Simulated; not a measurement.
Fl, configuration [Rn] 5f12 6d10 7s2 7p4 (a chosen configuration; the ground configuration is not known).

Calculated with a radial shooting solver on a logarithmic mesh with Libxc functionals: scalar-relativistic Kohn-Sham, PBE, spin-polarised, spherical densities, finite nucleus; open shells are filled with parallel spins first (spin-orbit coupling, left out, can overturn this in heavy ions); Fermi nuclear charge, rms radius 6.1 fm (estimated from 0.836 A^(1/3) + 0.57 fm).

Energy parts (eV):
part                       energy
total                 -1339428.06
kinetic                1801990.87
electron-nucleus      -3592998.39
Hartree                 470755.53
exchange-correlation    -19176.08

Orbitals (lengths in bohr, moments of r in powers of bohr; r(max) is where P^2 peaks):
1s up: occ. 1; eigenvalue (eV) -201855.9; r(max) 0.005008; <r^2> 0.0001318; <r> 0.009469
1s down: occ. 1; eigenvalue (eV) -201855.9; r(max) 0.005008; <r^2> 0.0001318; <r> 0.009469
2s up: occ. 1; eigenvalue (eV) -41491.59; r(max) 0.03307; <r^2> 0.001911; <r> 0.03979
2s down: occ. 1; eigenvalue (eV) -41491.55; r(max) 0.03307; <r^2> 0.001911; <r> 0.03979
2p up: occ. 3; eigenvalue (eV) -30761.98; r(max) 0.03107; <r^2> 0.002035; <r> 0.04059
2p down: occ. 3; eigenvalue (eV) -30761.94; r(max) 0.03107; <r^2> 0.002035; <r> 0.04059
3s up: occ. 1; eigenvalue (eV) -11194.80; r(max) 0.09616; <r^2> 0.01249; <r> 0.1042
3s down: occ. 1; eigenvalue (eV) -11194.20; r(max) 0.09616; <r^2> 0.01249; <r> 0.1042
3p up: occ. 3; eigenvalue (eV) -8340.233; r(max) 0.1054; <r^2> 0.01526; <r> 0.1145
3p down: occ. 3; eigenvalue (eV) -8339.545; r(max) 0.1054; <r^2> 0.01526; <r> 0.1145
3d up: occ. 5; eigenvalue (eV) -6671.835; r(max) 0.08759; <r^2> 0.01310; <r> 0.1059
3d down: occ. 5; eigenvalue (eV) -6671.271; r(max) 0.08758; <r^2> 0.01310; <r> 0.1059
4s up: occ. 1; eigenvalue (eV) -3249.410; r(max) 0.2133; <r^2> 0.05573; <r> 0.2221
4s down: occ. 1; eigenvalue (eV) -3248.995; r(max) 0.2134; <r^2> 0.05573; <r> 0.2221
4p up: occ. 3; eigenvalue (eV) -2326.328; r(max) 0.2406; <r^2> 0.07155; <r> 0.2510
4p down: occ. 3; eigenvalue (eV) -2326.004; r(max) 0.2406; <r^2> 0.07154; <r> 0.2510
4d up: occ. 5; eigenvalue (eV) -1692.119; r(max) 0.2435; <r^2> 0.07727; <r> 0.2594
4d down: occ. 5; eigenvalue (eV) -1691.747; r(max) 0.2435; <r^2> 0.07725; <r> 0.2594
4f up: occ. 7; eigenvalue (eV) -1112.862; r(max) 0.2048; <r^2> 0.06946; <r> 0.2457
4f down: occ. 7; eigenvalue (eV) -1112.274; r(max) 0.2048; <r^2> 0.06944; <r> 0.2456
5s up: occ. 1; eigenvalue (eV) -879.9714; r(max) 0.4241; <r^2> 0.2130; <r> 0.4365
5s down: occ. 1; eigenvalue (eV) -878.4284; r(max) 0.4239; <r^2> 0.2128; <r> 0.4363
5p up: occ. 3; eigenvalue (eV) -570.4579; r(max) 0.4882; <r^2> 0.2877; <r> 0.5066
5p down: occ. 3; eigenvalue (eV) -568.5675; r(max) 0.4880; <r^2> 0.2876; <r> 0.5064
5d up: occ. 5; eigenvalue (eV) -336.5600; r(max) 0.5354; <r^2> 0.3644; <r> 0.5678
5d down: occ. 5; eigenvalue (eV) -334.5817; r(max) 0.5351; <r^2> 0.3645; <r> 0.5678
5f up: occ. 7; eigenvalue (eV) -122.6863; r(max) 0.5828; <r^2> 0.4987; <r> 0.6575
5f down: occ. 5; eigenvalue (eV) -120.8008; r(max) 0.5827; <r^2> 0.5006; <r> 0.6585
6s up: occ. 1; eigenvalue (eV) -181.1652; r(max) 0.8262; <r^2> 0.8373; <r> 0.8676
6s down: occ. 1; eigenvalue (eV) -179.8617; r(max) 0.8271; <r^2> 0.8406; <r> 0.8694
6p up: occ. 3; eigenvalue (eV) -91.9596; r(max) 0.9964; <r^2> 1.283; <r> 1.072
6p down: occ. 3; eigenvalue (eV) -91.2028; r(max) 0.9985; <r^2> 1.288; <r> 1.074
6d up: occ. 5; eigenvalue (eV) -26.6086; r(max) 1.236; <r^2> 2.318; <r> 1.427
6d down: occ. 5; eigenvalue (eV) -26.0950; r(max) 1.239; <r^2> 2.301; <r> 1.423
7s up: occ. 1; eigenvalue (eV) -20.7471; r(max) 1.792; <r^2> 4.570; <r> 2.019
7s down: occ. 1; eigenvalue (eV) -19.8776; r(max) 1.784; <r^2> 4.508; <r> 2.005
7p up: occ. 3; eigenvalue (eV) -5.6359; r(max) 2.538; <r^2> 10.63; <r> 3.051
7p down: occ. 1; eigenvalue (eV) -4.5120; r(max) 2.533; <r^2> 11.21; <r> 3.118

The highest occupied level is 7p down at -4.512 eV. Spin moment in Bohr magnetons: 4.

Time and hardware: the run behind this took 0.39 s of wall time on one thread (processor not recorded).
